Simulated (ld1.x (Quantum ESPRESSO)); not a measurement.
# Pseudopotential generation for californium (Cf): RRKJ, PBEsol, scalar-relativistic.

Input for ld1.x (Quantum ESPRESSO) 7.5:

```
&input
   title='Cf', zed=98., rel=1, dft='PBESOL', iswitch=3,
   config='[Rn] 5f10 6d1 7s1 7p0',
   nld=4, rlderiv=4.50, eminld=-4.0, emaxld=5.0, deld=0.02
 /
 &inputp
   pseudotype=2, tm=.false., lloc=-2, rcloc=1.20,
   nlcc=.false.,
   file_pseudopw='Cf.UPF', file_wfcaegen='ae.wfc', file_wfcncgen='nc.wfc', file_beta='beta', file_chi='chi'
 /
4
7S  1  0   1.00   0.00  2.80  2.80  0.0
6P  2  1   6.00   0.00  2.70  2.70  0.0
6D  3  2   1.00   0.00  4.15  4.15  0.0
5F  4  3  10.00   0.00  1.15  1.15  0.0
 &test
   configts(1)='5f10 6p6 6d1 7s1 7p0'
 /
```

Command:

```bash
ld1.x < Cf.in > Cf.out
```

Output (shortened: banner, matrices, multipoles, cross overlaps and the repeated all-electron block are left out):

```
[... start of the log left out ...]
     s(4S/4S) =  1.000000  <r> =   0.2887  <r2> =    0.0940  r(max) =   0.2767
     s(4P/4P) =  1.000000  <r> =   0.3141  <r2> =    0.1120  r(max) =   0.2982
     s(3D/3D) =  1.000000  <r> =   0.1278  <r2> =    0.0191  r(max) =   0.1057
     s(5S/5S) =  1.000000  <r> =   0.5886  <r2> =    0.3872  r(max) =   0.5641
     s(5P/5P) =  1.000000  <r> =   0.6670  <r2> =    0.4993  r(max) =   0.6313
     s(4D/4D) =  1.000000  <r> =   0.3248  <r2> =    0.1212  r(max) =   0.3020
     s(6S/6S) =  1.000000  <r> =   1.3012  <r2> =    1.8943  r(max) =   1.1794
     s(5D/5D) =  1.000000  <r> =   0.7731  <r2> =    0.6788  r(max) =   0.7065
     s(4F/4F) =  1.000000  <r> =   0.3157  <r2> =    0.1159  r(max) =   0.2567
     s(6P/6P) =  1.000000  <r> =   1.6624  <r2> =    3.1280  r(max) =   1.4406
     s(5F/5F) =  1.000000  <r> =   1.2064  <r2> =    1.8540  r(max) =   0.8737
     s(6D/6D) =  1.000000  <r> =   4.1308  <r2> =   22.3801  r(max) =   2.4352
     s(7S/7S) =  1.000000  <r> =   3.9589  <r2> =   17.8950  r(max) =   3.2872
     s(7P/7P) =  1.000000  <r> =   6.5493  <r2> =   50.1003  r(max) =   5.1553

     ------------------------ End of All-electron run ------------------------

     --------------------- Generating NC pseudopotential ---------------------

      Generating local potential from pseudized AE potential:
      Matching radius rcloc =   1.2000
      Enforcing V''(0)=0 (lloc=-2)

      Local pseudo, rcloc= 1.209 Estimated cut-off energy=    21.94 Ry
     Message from routine compute phi:
     negative determinant

      ld=   0.232107 f2ae -0.349932 faenor  0.211806
           0        1298        1297   100.99111284432578

 %%%%%%%%%%%%%%%%%%%%%%%%%%%%%%%%%%%%%%%%%%%%%%%%%%%%%%%%%%%%%%%%%%%%%%%%%%%%%%
     Error in routine compute_chi (1):
     n is too large
 %%%%%%%%%%%%%%%%%%%%%%%%%%%%%%%%%%%%%%%%%%%%%%%%%%%%%%%%%%%%%%%%%%%%%%%%%%%%%%

     stopping ...
```

The run stopped because the Bessel-function wave could not be built (negative determinant in compute_phi), and the routine for χ then failed on it.

The run took about 0.18 s on one core of a shared server CPU.
